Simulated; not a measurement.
`FCOB[SiH2]S` + `C#CO[SiH3]` → `FCOBO[SiH3]` + `C#C[SiH2]S`  (redistribution)

Calculated with an electronic-structure code (gas phase, PBE0-D4/def2-TZVP geometries, no zero-point term in ΔE). CCSD(T)/CBS adds triple-zeta CCSD(T) − MP2 to the extrapolated MP2 energy (def2 sets, frozen cores). DFT in def2-TZVPP. B3LYP here is the variant with VWN-RPA as its local correlation; programs differ in this. Each species was taken in one conformer, which may not be the lowest.

```csv
level,ΔE (kJ/mol),difference from CCSD(T)/CBS
PBE-D4,-260.0,36.0
r2SCAN-D4,-284.2,11.8
PBE0-D4,-270.5,25.5
B3LYP-D4,-282.0,14.0
ωB97X-V,-280.0,16.0
ωB97M-V,-290.1,5.9
B2PLYP,-291.3,4.7
PBE,-259.3,36.7
r2SCAN,-284.1,11.9
PBE0,-269.9,26.1
B3LYP,-280.8,15.2
HF/def2-TZVPP,-304.8,-8.8
MP2/def2-TZVPP,-304.0,-8.0
SCS-MP2/def2-TZVPP,-302.1,-6.1
CCSD/def2-TZVPP,-295.1,0.9
CCSD(T)/def2-TZVPP,-293.4,2.6
HF/def2-QZVPP,-305.8,-9.8
MP2/def2-QZVPP,-305.9,-9.9
SCS-MP2/def2-QZVPP,-304.1,-8.1
HF/CBS(def2),-305.9,-9.9
MP2/CBS(def2),-306.7,-10.7
CCSD/CBS(def2),-297.8,-1.8
CCSD(T)/CBS,-296.0,0
```

Largest T1 diagnostic among the species: 0.013.

From PBE to PBE0 (25 % exact exchange), in def2-TZVPP and without D4, ΔE moves by −10.6 kJ/mol.

CCSD(T)/CBS has its own doubt, a few kJ/mol and more with outer-core shells, so smaller differences from it don't rank the levels.

Wall times of runs on species here (8 to 12 atoms): PBE-D4/def2-TZVPP single point (4 runs), 1.9 to 3.1 s each on 2 to 4 threads, plus one NVIDIA H100 GPU for one of the runs; PBE0-D4/def2-TZVP vibrational analysis (3 runs), 81 s to 2.3 min each on 2 to 4 threads. They ran on various AMD EPYC and Arm Neoverse processors (where recorded). Some hosts and some GPUs were shared with other jobs. The program was a development build.
